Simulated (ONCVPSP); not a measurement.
## Scattering properties, ONCV potential for vanadium

```
Element                 : vanadium (V)
Generator               : ONCVPSP 4.0.1
Type                    : optimised norm-conserving Vanderbilt (ONCV)
Functional              : PBE
Relativity              : scalar-relativistic
Frozen core             : [Ne]
Valence charge          : 13
Reference configuration : 3s2 3p6 3d3 4s2
Partial waves           : 3s+4s: rc 1.60 bohr, ncon 4, nbas 8, qcut 9.3 1/bohr, 3 projectors, debl 3.1 Ha; 3p: rc 1.50 bohr, ncon 4, nbas 7, qcut 10 1/bohr, 2 projectors, debl 0.3 Ha; 3d: rc 1.50 bohr, ncon 5, nbas 9, qcut 8.3 1/bohr, local
Local potential         : the d channel
Core correction         : none
```

In the p channel the program set the typed energies aside and used -1.618, 0.250 Ha.

The phase is arctan(r·R′/R) of the radial function R(r), unwrapped; energies in Ha, scanned from -4 to 5 Ha. A pole is an energy at which the radial function vanishes at the test radius. The pseudo phase is shifted by a multiple of π to meet the all-electron one at the reference energy, and phase errors are pseudo minus all-electron; the curves can meet again beyond the range given. Levels narrower than the energy grid can be missing from the lists of poles.

| channel | radius (bohr) | reference energy (Ha) | poles, all-electron | poles, pseudo | unbroken range about the reference energy with phases within 0.05 rad | phase error 1 Ha above the reference energy (rad) |
| --- | --- | --- | --- | --- | --- | --- |
| s | 1.63 | -0.17 | -2.20 | -2.20 | the whole range | +0.000 |
| p | 1.52 | -1.62 | -0.90 | -0.90 | below 2.6 | -0.000 |
| d | 1.52 | -0.19 | 0.72 | 0.81 | below 1.3 | +0.025 |

Phases in the s channel:

| E (Ha) | all-electron | pseudo |
| --- | --- | --- |
| -3.98 | 1.095 | 1.095 |
| -3.74 | 1.009 | 1.009 |
| -3.50 | 0.858 | 0.859 |
| -3.26 | 0.533 | 0.533 |
| -3.02 | -0.228 | -0.228 |
| -2.78 | -1.017 | -1.017 |
| -2.54 | -1.363 | -1.363 |
| -2.30 | -1.525 | -1.525 |
| -2.06 | -1.621 | -1.621 |
| -1.82 | -1.688 | -1.688 |
| -1.58 | -1.742 | -1.742 |
| -1.34 | -1.789 | -1.789 |
| -1.10 | -1.835 | -1.835 |
| -0.86 | -1.883 | -1.883 |
| -0.62 | -1.935 | -1.935 |
| -0.38 | -1.996 | -1.996 |
| -0.14 | -2.070 | -2.070 |
| 0.10 | -2.165 | -2.165 |
| 0.34 | -2.291 | -2.291 |
| 0.58 | -2.464 | -2.464 |
| 0.82 | -2.703 | -2.703 |
| 1.06 | -3.016 | -3.016 |
| 1.30 | -3.364 | -3.364 |
| 1.54 | -3.676 | -3.676 |
| 1.78 | -3.916 | -3.916 |
| 2.02 | -4.088 | -4.088 |
| 2.26 | -4.211 | -4.211 |
| 2.50 | -4.302 | -4.302 |
| 2.74 | -4.371 | -4.371 |
| 2.98 | -4.425 | -4.425 |
| 3.22 | -4.469 | -4.469 |
| 3.46 | -4.505 | -4.505 |
| 3.70 | -4.535 | -4.535 |
| 3.94 | -4.561 | -4.561 |
| 4.18 | -4.583 | -4.583 |
| 4.42 | -4.603 | -4.603 |
| 4.66 | -4.621 | -4.621 |
| 4.90 | -4.637 | -4.637 |

The ONCVPSP run behind this needed 2.7 s of wall time on one thread (processor not recorded).
